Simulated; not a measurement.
Reactions of BrGaH2O (`[OH][GaH][Br]`).

Gas-phase electronic energies from the program, PBE0-D4/def2-TZVP geometries. CBS: MP2 limit from def2 TZ/QZ plus the TZ coupled-cluster correction, frozen cores. This one scheme is used for every species, atoms too. Functionals use def2-TZVPP. Open shells (•) are unrestricted, without spin–orbit coupling. def2 core potentials past Kr. For Br, Ga, Nb outer-core shells are correlated without core-valence functions, so the limit isn't a true one: a few kJ/mol of doubt a bond, and 10 to 20 or more in all where bonds break to atoms. Scalar relativity is left out up to krypton. Each species was taken in one conformer, which may not be the lowest.

```
                                                                               reaction  MP2/CBS(def2) (kcal/mol)  ωB97X-V (kcal/mol)  revPBE-D4 (kcal/mol)  CCSD(T)/def2-SVP (kcal/mol)  CCSD(T)/CBS(def2) (kcal/mol)
                          `[OH][GaH][Br]` + `CO[Si]O` → `C[O][Ga]([OH])[Br]` + `O[SiH]`                      29.6                29.7                  29.3                         22.9                          28.7
`[OH][GaH][Br]` + `[O]=[Nb]([OH])([F])[F]` → `[F][GaH][Br]` + `[O]=[Nb]([OH])([OH])[F]`                       2.7                 2.7                   3.3                          1.4                           2.6
                                              `[OH][GaH][Br]` + H₂ → `[OH][GaH2]` + HBr                      31.0                27.9                  28.4                         26.6                          28.9
                                           `[OH][GaH][Br]` + H–F → `[F][GaH][Br]` + H₂O                      -3.8                -6.1                  -5.2                         -6.5                          -4.5
                                           `[OH][GaH][Br]` + H–F → `[OH][GaH][F]` + HBr                      13.3                10.1                  11.3                          7.3                          12.4
                                          `[OH][GaH][Br]` + H₂S → `[OH][GaH][SH]` + HBr                      10.1                10.6                   9.2                         10.0                          10.0
                                                 `[OH][GaH][Br]` → `[OH][Ga][Br]`• + H•                      83.7                84.1                  76.3                         81.1                          85.9
                                         `[OH][GaH][Br]` + NH₃ → `[NH2][GaH][Br]` + H₂O                       3.0                 4.7                   4.9                          5.2                           3.2
```

Largest T1 diagnostic: 0.022, for `[O]=[Nb]([OH])([OH])[F]`.

Wall times of runs on species here (2 to 9 atoms): revPBE-D4/def2-TZVPP single point (18 runs), 0.1 to 7.1 s each on 2 to 4 threads; PBE-D4/def2-TZVPP single point (18 runs), 0.1 to 8.6 s each on 2 to 4 threads; CCSD(T)/def2-SVP single point (18 runs), 0.1 to 27 s each on 2 to 4 threads, plus one NVIDIA H100 GPU for one of the runs; wB97X-V/def2-TZVPP single point (18 runs), 0.15 to 22 s each on 2 to 4 threads; CCSD(T)/def2-TZVPP single point (18 runs), 0.1 s to 4.6 min each on 2 to 4 threads, plus one NVIDIA H100 GPU for one of the runs; PBE0-D4/def2-TZVP vibrational analysis (18 runs), 0.15 s to 9.2 min each on 2 to 4 threads, plus one NVIDIA H100 GPU for one of the runs. They ran on various AMD EPYC and Arm Neoverse processors (where recorded). Some hosts and some GPUs were shared, so the times are rough. The program was a development build.
